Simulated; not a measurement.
Initial-state core-level shifts of the fermium ion Fm3+ when its valence configuration changes from [Rn] 5f11. All-electron calculation, scalar-relativistic Kohn-Sham, PBE, spin-polarised, spherical densities, finite nucleus; open shells are filled with parallel spins first (spin-orbit coupling, left out, can overturn this in heavy ions); Fermi nuclear charge, rms radius 5.89 fm (estimated from 0.836 A^(1/3) + 0.57 fm). Program: a radial shooting solver on a logarithmic mesh with Libxc functionals. Shifts are changes of the shell-averaged eigenvalues in eV (positive: less bound); the change of the density at the nucleus, which sets a Mossbauer isomer shift, is in e/bohr^3, on a base of 1.368e+07.

valence                   3s       3d       5p       5d  density at nucleus
5f9 6d2              -13.358  -13.323  -12.461  -11.808                +383
5f10 6d1              -6.530   -6.514   -6.150   -5.849                +183
5f10 7s1              -8.591   -8.584   -8.195   -7.913                +793
5f7 6d2 7p2          -35.828  -35.767  -33.295  -31.792                +892
5f10.5 7s0.5          -4.215   -4.211   -4.037   -3.904                +377
5f8 6d3              -20.461  -20.404  -18.899  -17.846                +596
5f10.5 7p0.5          -5.024   -5.021   -4.848   -4.715                 +98
5f10 7p1             -10.198  -10.190   -9.804   -9.520                +206
5f6.5 6d2 7s0.5 7p2  -41.103  -41.036  -38.044  -36.305               +1423

Cost: 10 timed runs behind this took 0.33 to 0.38 s of wall time each (median 0.34 s), on one thread (processor not recorded).
